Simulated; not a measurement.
Dispersion coefficients C6 (hartree bohr^6) between ground-configuration atoms and ions, from the Casimir-Polder integral (3/pi) of alpha_A(iw) alpha_B(iw). All-electron calculation, non-relativistic Kohn-Sham, LB94 model potential, spin-polarised, spherical densities, point nucleus; open shells are filled with parallel spins first (spin-orbit coupling, left out, can overturn this in heavy ions). Program: a radial shooting solver on a logarithmic mesh with Libxc functionals. Response by self-consistent Sternheimer equations with the Hartree and adiabatic LDA kernel. For heavy and open-shell atoms this level of theory can miss by tens of per cent.

C6,Nd,Rf2+,Cs3+,Ho+,Db3+,Mo3+
Nd,2937,,,,,
Rf2+,1110,473.1,,,,
Cs3+,288.3,144.8,56.91,,,
Ho+,1249,498.1,141.6,544.3,,
Db3+,265.2,136.4,55.77,132.5,55.79,
Mo3+,179.6,92.28,37.68,89.62,37.47,25.26

Static polarisabilities (bohr^3): Nd ([Xe] 4f4 6s2) 182.7, Rf2+ ([Rn] 5f14 7s2) 50.24, Cs3+ ([Kr] 4d10 5s2 5p4) 9.259, Ho+ ([Xe] 4f11 6s1) 68.74, Db3+ ([Rn] 5f14 6d2) 8.298, Mo3+ ([Kr] 4d3) 5.590. The combination rule 2 Ca Cb / ((alpha_b/alpha_a) Ca + (alpha_a/alpha_b) Cb) gives 136.0 for Rf2+-Cs3+, against 144.8 from the integral.

Run times: 6 timed runs behind this needed 0.97 to 2.4 s of wall time each (median 1.7 s), on one thread (processor not recorded).
